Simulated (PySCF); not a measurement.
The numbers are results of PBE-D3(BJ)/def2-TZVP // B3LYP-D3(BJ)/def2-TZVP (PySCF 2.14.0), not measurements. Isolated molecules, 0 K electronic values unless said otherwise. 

Reference species (SMILES): `C(C)=C=C=C` (neutral, multiplicity 1).

```
Quantity    Result
--------  --------
LUMO      -2.18 eV
```

Changed species: `C=C1[C@H]2C[C@@H]12`.

### Question
What does the change do to the LUMO?

### Answer
the LUMO rises by 1.72 eV, to -0.46 eV.
